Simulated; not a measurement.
Species: AlH, net charge 0, triplet state. 
Geometry from a B3LYP-D3(BJ)/def2-TZVP optimisation:
SMILES: [AlH]
```xyz
2

Al     0.0000     0.0000    -0.1147
H      0.0000     0.0000     1.4914
```
Charge 0, spin multiplicity 3.

Basis-set convergence of Hartree-Fock and CCSD(T) correlation energies (hartree) with the program. Cores are frozen in MP2, double hybrids, RPA and coupled cluster. Open shells: UHF or UKS. Spin-orbit coupling is left out. No relativistic terms.

```csv
basis,functions,E(HF),"E(corr, CCSD(T))"
aug-cc-pV(D+d)Z,41,-242.41307,-0.05238
aug-cc-pV(T+d)Z,78,-242.41972,-0.05839
aug-cc-pV(Q+d)Z,135,(withheld),(withheld)
```

Some entries are withheld; supply them.


- aug-cc-pV(Q+d)Z, E(HF): -242.42175
- aug-cc-pV(Q+d)Z, E(corr, CCSD(T)): -0.05999
